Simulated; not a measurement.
Results of a calculation; reference values are marked as such.
Ionisation ladder of neon, from Ne I to Ne X. Each ion is in the ground configuration listed by NIST, and IE = E(next ion) - E(this ion), with E = 0 for the bare nucleus. Code: a radial shooting solver on a logarithmic mesh with Libxc functionals. Model: scalar-relativistic Kohn-Sham, BLYP, spin-polarised, spherical densities, finite nucleus; open shells are filled with parallel spins first; Fermi nuclear charge, rms radius 3.0055 fm.

| species | configuration | E (hartree) | IE, Delta-SCF (eV) | -e(HOMO) (eV) | HOMO | IE, NIST (eV) | kind | error (eV) |
|---|---|---|---|---|---|---|---|---|
| Ne I | [Ne] | -129.12031 | 21.984 | 13.357 | 2p | 21.565 | exp. | +0.419 |
| Ne II | [He] 2s2 2p5 | -128.31241 | 41.392 | 31.189 | 2p down | 40.963 | exp. | +0.429 |
| Ne III | [He] 2s2 2p4 | -126.79127 | 63.475 | 52.044 | 2p down | 63.423 | exp. | +0.052 |
| Ne IV | [He] 2s2 2p3 | -124.45859 | 97.629 | 83.625 | 2p up | 97.190 | semi-emp. | +0.439 |
| Ne V | [He] 2s2 2p2 | -120.87078 | 127.17 | 112.04 | 2p up | 126.25 | exp. | +0.9 |
| Ne VI | [He] 2s2 2p1 | -116.19746 | 158.44 | 142.60 | 2p up | 157.93 | exp. | +0.5 |
| Ne VII | [He] 2s2 | -110.37483 | 205.54 | 192.48 | 2s | 207.27 | exp. | -1.7 |
| Ne VIII | [He] 2s1 | -102.82133 | 240.31 | 226.31 | 2s up | 239.10 | semi-emp. | +1.2 |
| Ne IX | [He] | -93.99013 | 1195.9 | 1137.1 | 1s | 1195.8 | theory | +0.1 |
| Ne X | 1s1 | -50.04035 | 1361.7 | 1299.2 | 1s up | 1362.2 | theory | -0.5 |

Reference values: NIST Atomic Spectra Database (exp. = measured, semi-emp. = semi-empirical, theory = theoretical value adopted there). The ionisation energy per charge of the ion left behind rises most, in proportion, at Ne IX ([He]), from 30.039 to 132.88 eV. Against the entries that are not theoretical the mean signed error is +0.5 % and the largest +1.9 %. Open shells are spherical and high-spin; term and fine-structure splittings are not resolved.

Run times: 10 timed runs behind this needed 0.03 to 0.13 s of wall time each (median 0.08 s), on one thread (processor not recorded).
